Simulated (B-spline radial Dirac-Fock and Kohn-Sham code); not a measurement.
## Energy-loss ionisation edge P3 (6p3/2) of Lv

System: atomic livermorium in the configuration [Rn] 5f14 6d10 7s2 7p4 (predicted ground configuration). Method: the first Born approximation with generalised oscillator strengths from a Dirac-Hartree-Slater potential (longitudinal and transverse terms; continuum final states only, so no white lines or fine structure). Computed with an atomic code on a B-spline grid. The edge is taken at 88.55 eV (orbital energy of the model).

Partial cross sections σ(β, Δ) in barn, integrated over a window Δ above the edge and up to the collection semi-angle β, for parallel illumination:

| E₀ (kV) | β (mrad) | Δ = 25 eV | Δ = 50 eV | Δ = 100 eV | Δ = 200 eV | Δ = 300 eV |
| --- | --- | --- | --- | --- | --- | --- |
| 60 | 5 | 14100 | 19200 | 22700 | 24300 | 24800 |
| 60 | 20 | 36300 | 52500 | 63300 | 68400 | 69900 |
| 60 | 100 | 50300 | 80600 | 108000 | 127000 | 135000 |
| 80 | 5 | 13000 | 17800 | 21100 | 22800 | 23300 |
| 80 | 10 | 20400 | 28400 | 33900 | 36600 | 37500 |
| 80 | 50 | 40200 | 63900 | 84300 | 97900 | 102000 |
| 100 | 100 | 34400 | 55000 | 73200 | 86200 | 92000 |
| 120 | 10 | 18100 | 25600 | 30600 | 33100 | 33900 |
| 120 | 100 | 30400 | 48500 | 64500 | 75900 | 81100 |
| 200 | 10 | ? | ? | ? | ? | ? |
| 200 | 20 | 21500 | 33200 | 42400 | 47500 | 48900 |
| 300 | 10 | 15300 | 22500 | 27500 | 30000 | 30800 |
| 300 | 20 | 18100 | 28400 | 36900 | 42300 | 43900 |
| 300 | 50 | 18300 | 29000 | 38500 | 45200 | 48300 |

Q: Give the row for 200 kV and 10 mrad.

A: 16200 b for 25 eV, 23300 b for 50 eV, 28200 b for 100 eV, 30600 b for 200 eV, 31300 b for 300 eV.
